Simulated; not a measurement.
Species: Mt. Configuration: [Rn] 5f14 6d7 7s1.75 7p0.25 (fractional occupations, a model configuration).

Method: Dirac Kohn-Sham, LDA (Slater exchange, Perdew-Wang correlation), spin-unpolarised, spherical densities, point nucleus; open shells fill j = l - 1/2 first; computed with a radial shooting solver on a logarithmic mesh with Libxc functionals.

Energy parts (eV):
total: -1198557.07
kinetic: 1691907.59
electron-nucleus: -3303952.05
Hartree: 431050.65
exchange-correlation: -17563.25

Orbitals (lengths in bohr, moments of r in powers of bohr; r(90%) holds 90 % of the orbital's charge):
orbital  occ.  eigenvalue (eV)      <r>       <r^4>   <1/r>  r(90%)
1s1/2       2        -178805.1  0.01027   7.287e-08   178.0  0.0195
2s1/2       2        -35850.55  0.04223   8.931e-06   47.10  0.0681
2p1/2       2        -34703.30  0.03316   4.795e-06   46.74  0.0579
2p3/2       4        -25376.15  0.04606  0.00001330   27.82  0.0751
3s1/2       2        -9518.429   0.1117   0.0003217   16.52   0.166
3p1/2       2        -9008.328   0.1038   0.0002641   16.34   0.159
3p3/2       4        -6766.245   0.1268   0.0005510   11.29   0.190
3d3/2       4        -6036.456   0.1082   0.0003334   11.20   0.169
3d5/2       6        -5641.981   0.1145   0.0004029   10.41   0.177
4s1/2       2        -2668.824   0.2400    0.006101   7.017   0.344
4p1/2       2        -2430.717   0.2363    0.005971   6.875   0.343
4p3/2       4        -1798.911   0.2788     0.01129   5.153   0.402
4d3/2       4        -1447.395   0.2705     0.01081   4.987   0.399
4d5/2       6        -1342.975   0.2820     0.01263   4.707   0.415
4f5/2       6        -880.3857   0.2616     0.01061   4.491   0.399
4f7/2       8        -850.0206   0.2670     0.01141   4.386   0.406
5s1/2       2        -668.7517   0.4775     0.09067   3.226   0.673
5p1/2       2        -565.9250   0.4877      0.1011   3.101   0.692
5p3/2       4        -388.4486   0.5732      0.1924   2.431   0.813
5d3/2       4        -244.2878   0.6109      0.2643   2.223   0.882
5d5/2       6        -218.9516   0.6375      0.3135   2.106   0.921
5f5/2       6         -51.7733   0.7687      0.8384   1.700    1.17
5f7/2       8         -46.8550   0.7885      0.9381   1.654    1.20
6s1/2       2        -112.3143   0.9988       1.749   1.397    1.41
6p1/2       2         -77.5595    1.080       2.483   1.273    1.54
6p3/2       4         -43.8255    1.330       5.883  0.9838    1.91
6d3/2       4          -7.5270    1.893       33.48  0.6895    2.92
6d5/2       3          -5.3233    2.080       52.45  0.6277    3.25
7s1/2    1.75          -8.5419    2.682       105.6  0.4769    3.95
7p1/2    0.25          -2.8089    3.587       403.0  0.3548    5.50
7p3/2       0          -0.9810    5.116        1876  0.2468    8.01

The highest occupied level is 7p1/2 at -2.809 eV. The density falls to 0.001 e/bohr^3 at r = 4.58 bohr. Summed over all electrons, <r^2> = 83.11 bohr^2, which gives a Langevin (diamagnetic) susceptibility term of -65.8 x 10^-6 cm^3/mol.

The calculation behind this took 0.25 s (wall time) on one thread (processor not recorded).
